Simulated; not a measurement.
The numbers below are computed, except where a source is named.
Rf IV, 101 electrons, occupied as [Rn] 5f14 7s1. Level of theory: Dirac Kohn-Sham, BLYP, spin-unpolarised, spherical densities, point nucleus (a radial shooting solver on a logarithmic mesh with Libxc functionals).

Normalised radial functions P(r) = r R(r) (large component), r in bohr:

```
   r/bohr * 6s1/2 (the largest magnitude, 1.11, reaches the edge; | marks zero)
0.0009017                             | *
 0.001434                             |  *
 0.002281                             |   *
 0.003628                             |   *
 0.005769                             |  *
 0.009176                             | *
  0.01459                           * |
   0.0234                        *    |
  0.03721                        *    |
  0.05918                             |  *
  0.09412                             |       *
   0.1497                         *   |
   0.2381                    *        |
   0.3786                             |            *
    0.607                             |*
   0.9654  *                          |
    1.535            *                |
    2.442                          *  |
    3.884                             *
    6.177                             *
```

6s1/2: eigenvalue -105.22 eV, 5 radial nodes at r = 0.0120, 0.0514, 0.133, 0.290, 0.613 bohr, <r> = 1.14 bohr, 90 % of the charge inside 1.62 bohr.

Timing: the run behind this took 0.21 s on one thread (processor not recorded).
